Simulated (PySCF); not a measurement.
All values below come from PBE-D3(BJ)/def2-TZVP // B3LYP-D3(BJ)/def2-SVP (PySCF 2.14.0). Gas-phase values, no solvent. One relaxed conformer stands for a flexible species; it need not be the lowest. Excitations are Tamm–Dancoff values on a coarser integration grid. The basis has no diffuse functions, so Rydberg states are missing or too high.

Reference species (SMILES): `c1ccc(-c2ccccc2)cc1` (C–C–C–C torsion 37°) (neutral, multiplicity 1).

```json
{
  "S1 oscillator strength": "0.000",
  "HOMO": "-5.69 eV",
  "S1 excitation (TDA)": "4.50 eV"
}
```

Changed species: `c1c(-c2cncnc2)cccc1` (C–C–C–C torsion 37°) (2 ring CH replaced by N; the reference has parent ring).

### Question
Predict the effect on the S1 oscillator strength, HOMO and S1 excitation (TDA).

### Answer
the S1 oscillator strength rises by 0.013, to 0.013; the HOMO decreases by 0.09 eV, to -5.78 eV; the S1 excitation (TDA) falls by 1.02 eV, to 3.48 eV.
